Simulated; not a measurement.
Correlation energies from several functionals, in hartree. Species: Rf2+ [Rn] 5f14 7s2; Tc [Kr] 4d5 5s2; Te+ [Kr] 4d10 5s2 5p3; Bi30+ [Kr] 4d10 4f7. Method: non-relativistic Kohn-Sham, PBE, spin-polarised, spherical densities, point nucleus; computed with a radial shooting solver on a logarithmic mesh with Libxc functionals. Every spin shell is full or empty, so the densities are truly spherical. Functionals are evaluated on that one density, not self-consistently.

| functional | Rf2+ | Tc | Te+ | Bi30+ |
|---|---|---|---|---|
| PW92 | -11.119 | -3.9374 | -4.8962 | -6.3000 |
| VWN5 | -11.163 | -3.9554 | -4.9180 | -6.3235 |
| Wigner | -5.5505 | -2.1822 | -2.6612 | -2.8536 |
| Chachiyo | -11.010 | -3.8782 | -4.8312 | -6.2371 |
| PBEsol | -7.4487 | -2.4443 | -3.0943 | -3.8359 |
| LYP | -5.7077 | -2.0792 | -2.5816 | -3.0004 |
| PW91 | -7.1599 | -2.3253 | -2.9558 | -3.7300 |
| OP (B88) | -5.6234 | -2.0034 | -2.5025 | -2.9917 |
| TPSS | -6.6905 | -2.1482 | -2.7352 | -3.4089 |
| SCAN | -6.7678 | -2.1605 | -2.7306 | -3.3846 |
| Tao-Mo | -6.5757 | -2.0637 | -2.6420 | -3.3272 |

Timing: 4 timed runs behind this needed 0.21 to 0.39 s of wall time each, on one thread (processor not recorded).
